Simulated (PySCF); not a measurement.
C$_{3}$H$_{2}$N (SMILES [CH]=CC#N), doublet (typed; the unrestricted solution is spin-contaminated), at a GFN2-xTB geometry, with bond 6-3 at 3.0 times its length.

Here is a job for PySCF.
```python
from pyscf import gto, scf

mol = gto.Mole()
mol.atom = '''
    C    -0.11313790   -1.67318767    0.00936735
    C     0.54855143   -0.55698381   -0.00507353
    C    -0.07279738    0.71679934   -0.00231842
    H     0.06167781   -2.72178733    0.01180423
    H     1.64421931   -0.48441128   -0.02072222
    N    -1.51794553    3.83201482    0.00337924
'''
mol.basis = 'cc-pvdz'
mol.spin = 1
mol.verbose = 4
mol.build()

mf = scf.UHF(mol)
mf.kernel()
mo_i, mo_e, stable_i, stable_e = mf.stability(internal=True, external=True, return_status=True, nroots=6, tol=1e-6)
print('internally stable:', stable_i, ' externally stable:', stable_e)
if not stable_i:
    umf = mf.copy()
    umf.scf_summary = {}
    umf.kernel(umf.make_rdm1(mo_i, mf.mo_occ))
```

What is the total energy of the first SCF solution, before any instability is followed (HF/cc-pVDZ in PySCF)?

-168.9462 Eh

Give the HOMO energy at the level HF/cc-pVDZ.

-9.92 eV

What is the computed number of basis functions (HF/cc-pVDZ)?

66

What is the computed nuclear repulsion energy (HF/cc-pVDZ)?

63.7349 Eh

Predict the Mulliken (on the basis functions themselves) charges in atom order from HF/cc-pVDZ.

C1 -0.05, C2 -0.10, C3 -0.01, H4 0.08, H5 0.09, N6 0.00

The energy, HOMO and charges belong to the first SCF solution, which is internally unstable. Following the instability leads to a lower solution at -168.9477 Eh.
